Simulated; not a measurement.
`C[CH2][Sn][NH2]` + H₂O → `C[CH2][Sn][OH]` + NH₃  (formal hydrolysis of the Sn–N bond)

Isolated molecules relaxed with PBE0-D4/def2-TZVP; ΔE leaves out vibrations. CCSD(T)/CBS is the MP2 limit (def2-TZVPP, def2-QZVPP) plus CCSD(T) − MP2 in def2-TZVPP, frozen cores. This one scheme is used for every species. Elements past krypton have def2 core potentials. For Sn outer-core shells are correlated without core-valence functions, which leaves a few kJ/mol of doubt a bond. Each species was taken in one conformer, which may not be the lowest.

```json
{"species": "`C[CH2][Sn][NH2]`", "CCSD(T)/CBS(def2) energy (Eh)": "-349.05917"}
{"species": "H₂O", "CCSD(T)/CBS(def2) energy (Eh)": "-76.37941"}
{"species": "`C[CH2][Sn][OH]`", "CCSD(T)/CBS(def2) energy (Eh)": "-368.93756"}
{"species": "NH₃", "CCSD(T)/CBS(def2) energy (Eh)": "-56.50880"}
```

(1) Work out ΔE.

Largest T1 diagnostic among the species: 0.016.

Results:

(1) ΔE = (-368.93756) + (-56.50880) − (-349.05917) − (-76.37941) = -0.00778 Eh = -0.21 eV.

From PBE to PBE0 (25 % exact exchange), in def2-TZVPP and without D4, ΔE moves by +0.04 eV. In def2-TZVPP, CCSD(T) changes the Hartree–Fock value by +0.04 eV (the triples alone add +0.00 eV) and MP2 changes it by +0.05 eV. Leaving LDA and LC-ωPBE aside and taking each functional with its dispersion term where it has one, the values, not all of them listed here, spread over 0.12 eV, from B97M-V to PBE-QIDH. LDA lies +0.05 eV from PBE without D4.

Wall-clock times of runs on species here (3 to 11 atoms): PBE0-D4/def2-TZVPP single point (4 runs), 0.2 to 8.5 s each on 2 to 4 threads; PBE0-D4/def2-TZVP vibrational analysis (4 runs), 0.8 s to 2.4 min each on 2 to 4 threads, plus one NVIDIA H100 GPU for one of the runs. They ran on AMD EPYC 7R13 or Arm Neoverse V2 (where recorded). Some hosts and some GPUs were shared with other jobs. The program was a development build.
